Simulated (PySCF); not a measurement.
**Working out the ionisation energy of At+**

At+ [Xe] 4f14 5d10 6s2 6p4 (3P) → At(2+) [Xe] 4f14 5d10 6s2 6p3 (4S). Calculation: PySCF 2.14, in x2c-TZVPPall (11s7p6d3f, 83 functions); scalar relativity by spin-free X2C-1e. Frozen: [Kr] 4d10 4f14. Energies in hartree (1 hartree = 27.21139 eV):

```
            part    At+ (lower)  At(2+) (upper)
             UHF  -22866.821621   -22866.208892
CCSD correlation      -0.539950       -0.510451
             (T)      -0.009299       -0.007860
```

Task: What does Hartree-Fock give?

Result: (-22866.208892) − (-22866.821621) = 0.612729 hartree = 16.673 eV.

Task: What do CCSD and CCSD(T) give?

Result: The CCSD correlation energies differ by 0.029499 hartree = 0.803 eV and the triples by 0.001439 hartree = 0.039 eV, so CCSD gives 17.476 eV and CCSD(T) 17.515 eV.

Reference: 17.88 ± 0.02 eV (semi-empirical (NIST evaluation); NIST Atomic Spectra Database, ionization energies), between the lowest levels; spin-orbit coupling is absent from the calculation.

What remains against the reference includes basis incompleteness, the frozen core and higher excitations.
